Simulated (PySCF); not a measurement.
Structure problem from calculated spectra and properties.

Elements present: Al, C, F and H. Monoisotopic mass: 164.0393 u.

* Polarisability: 99.5 au [PBE0/def2-SVPD]
* Valence photoelectron: vertical ionisation energy: 8.74 eV [ΔSCF PBE0/def2-SVPD]
* UV, first state: lowest singlet excitation: 4.61 eV (269 nm, f = 0.001) [TDDFT PBE0/def2-SVPD]
* Rotational structure: rotational constants A, B, C: 2.406, 0.572, 0.552 GHz [PBE0-D3(BJ)/def2-SVP]
* NMR, other nuclei: isotropic shieldings of nuclei other than C and H, by class: 333 (1 F), 353 (1 F), 421 (1 F), 307 (1 Al) ppm [GIAO HF/pcSseg-1]
* Triplet: lowest triplet excitation (Tamm–Dancoff): 4.35 eV [TDA PBE0/def2-SVPD]
* 13C NMR: chemical shifts (computed TMS as zero) by class: 154.7 (1 C), 135.6 (1 C), 31.5 (1 C), 28.7 (1 C), 9.7 (1 C), 7.5 (1 C) ppm [GIAO HF/pcSseg-1]

Electronic properties: PySCF, gas phase, density fitting. Levels stand in brackets. Isolated species at its PBE0-D3(BJ)/def2-SVP geometry (one conformer only). NMR values are class means; diastereotopic atoms form classes of their own.

Problem. Which formula fits the mass and the elements?

Solution. C6H8AlF3 (calculated 164.0393). No other formula that holds each of these elements comes within 0.0003 u with a fitting electron parity and a possible valence count.

Problem. Propose a structure and show how it fits.

Solution. Numbering: `[F:1][C:2]([F:3])=[C:4]([F:5])[C@@H:6]1[CH2:7][CH2:8][AlH:9][CH2:10]1`. 6 carbons fall into 6 classes; from least to most shielded: =CF2 carbon [C2] (154.7 ppm), vinylic C–F carbon [C4] (135.6 ppm), allylic carbon [C6] (31.5 ppm), ring CH2 carbon [C7] (28.7 ppm), ring CH2 carbon [C10] (9.7 ppm), ring CH2 carbon [C8] (7.5 ppm). The other shieldings belong to: 333 ppm, vinyl fluorine [F3]; 353 ppm, vinyl fluorine [F1]; 421 ppm, vinyl fluorine [F5]; 307 ppm, aluminium bonded to 2 C and H [Al9]. The first electron is taken from the HOMO, whose largest Löwdin shares are 0.25 on the vinylic C–F carbon, 0.24 on the =CF2 carbon, 0.09 on a ring CH2 carbon and 0.09 on a vinyl fluorine. The optimised geometry has point group C1 and is an asymmetric top. Structure: `FC(F)=C(F)[C@@H]1C[CH2][AlH][CH2]1`. Computed isomers that give other values at the same levels: `FC(F)=C(F)[C@H]1CC[CH2][AlH]1` (rotational constant A: 1.851 GHz; this holds for the one conformer computed); `FC(F)=[C](F)[Al]1[CH2]CC[CH2]1` (rotational constant A: 2.296 GHz; this holds for the one conformer computed). The assignments are read from this structure; whether some other isomer fits the data as well wasn't checked. The mirror image fits equally.

Wall time of the runs with 18 atoms in the input: HF/pcSseg-1 NMR shielding, 19 s; TDDFT PBE0/def2-SVPD, 4.9 min; PBE0-D3(BJ)/def2-SVP geometry optimisation (3 runs), 3 to 15 min each. They ran on one thread of Arm Neoverse N1 or Arm Neoverse V2. The times give a sense of scale, and aren't a controlled comparison. The hosts were shared with other jobs.
